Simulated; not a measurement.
A set of 12 reactions (bond dissociation), with CCSD(T)/CBS values in kJ/mol:

```tsv
reaction	ΔE
`COB(O)S` → `CO[B]S`• + `[OH]`•	624.9
`NB(F)F` → `N[B]F`• + F•	726.7
`[F][SbH][F]` → F• + `[F][SbH]`•	472.1
`NB(O)Cl` → `N[B]O`• + Cl•	527.8
`COB(C)Br` → `C[B]Br`• + `C[O]`•	604.3
`CN[SiH3]` → `C[NH]`• + `[SiH3]`•	424.2
`C[N](C)[In]([NH2])[OH]` → `[NH2][In][OH]`• + `C[N]C`•	264.1
`N[SiH2][GeH3]` → `[GeH3]`• + `N[SiH2]`•	319.6
`CC(C)(C)C` → `C[C](C)C`• + `[CH3]`•	394.2
`COC(=O)C1CC1` → `CO[C]=O`• + `[CH]1CC1`•	456.9
`CO[Si](O)(O)O` → `[CH3]`• + `[O][Si](O)(O)O`•	424.5
`C[NH][GeH2][F]` → `[F][GeH2]`• + `C[NH]`•	389.9
```

Gas-phase electronic energies from the program, PBE0-D4/def2-TZVP geometries. CCSD(T)/CBS adds triple-zeta CCSD(T) − MP2 to the extrapolated MP2 energy (def2 sets, frozen cores). Small cases extrapolate CCSD(T) itself. DFT in def2-TZVPP. B3LYP here is the variant with VWN-RPA as its local correlation; programs differ in this. Open shells (•) are unrestricted, without spin–orbit coupling. Spin–orbit coupling would lower the free atoms: a little for Cl, F. Elements past krypton have def2 core potentials. For Br, Ge, In, Sb outer-core shells are correlated without core-valence functions, so the limit isn't a true one: a few kJ/mol of doubt a bond, and 10 to 20 or more in all where bonds break to atoms. Scalar relativity is left out up to krypton. One conformer a species, not always the lowest.

Give the mean, mean absolute and largest difference (level minus CCSD(T)/CBS, kJ/mol) for: r2SCAN-D4, PBE0-D4, B3LYP-D4, ωB97X-V, ωB97M-V, B3LYP, MP2/def2-TZVPP, SCS-MP2/def2-TZVPP, CCSD/def2-TZVPP, CCSD(T)/def2-TZVPP, HF/def2-QZVPP, MP2/def2-QZVPP, SCS-MP2/def2-QZVPP, CCSD/CBS(def2). (An estimate is asked.)

The calculation gave: 
```tsv
level	mean	mean absolute	largest
r2SCAN-D4	-35.3	35.3	-58.4
PBE0-D4	-23.3	23.3	-40.4
B3LYP-D4	-29.1	29.1	-53.2
ωB97X-V	-7.9	8.1	-18.3
ωB97M-V	-6.2	8.3	-21.7
B3LYP	-40.4	40.4	-70.1
MP2/def2-TZVPP	13.4	14.7	26.3
SCS-MP2/def2-TZVPP	2.8	7.0	-11.9
CCSD/def2-TZVPP	-23.8	23.8	-42.5
CCSD(T)/def2-TZVPP	-13.7	13.7	-29.1
HF/def2-QZVPP	-143.0	143.0	-182.1
MP2/def2-QZVPP	21.4	21.7	33.6
SCS-MP2/def2-QZVPP	11.4	11.7	19.8
CCSD/CBS(def2)	-10.2	10.2	-13.4
```

The largest T1 diagnostic in the set is 0.021, for `[NH2][In][OH]`• (customary mark 0.045).

CCSD(T)/CBS is a level of theory with its own doubt, and the functionals carry their triple-zeta basis error, so these figures describe this set and don't rank the functionals.

Wall-clock times of runs on species here (2 to 17 atoms): PBE0-D4/def2-TZVPP single point (31 runs), 0.35 to 15 s each on 2 to 4 threads, plus one NVIDIA H100 GPU for 3 of the runs; B97M-V/def2-TZVPP single point (29 runs), 0.96 to 19 s each on 2 to 4 threads, plus one NVIDIA H100 GPU for 3 of the runs; CCSD(T)/def2-QZVPP single point (7 runs), 2.7 to 26 s each on 2 threads, plus one NVIDIA H100 GPU for 3 of the runs; PBE0-D4/def2-TZVP vibrational analysis (28 runs), 2.7 s to 5.1 min each on 2 to 4 threads, plus one NVIDIA H100 GPU for 2 of the runs. They ran on various AMD EPYC, Arm Neoverse and Intel Xeon processors (where recorded). Some hosts and some GPUs were shared, so the times are rough. The program was a development build.
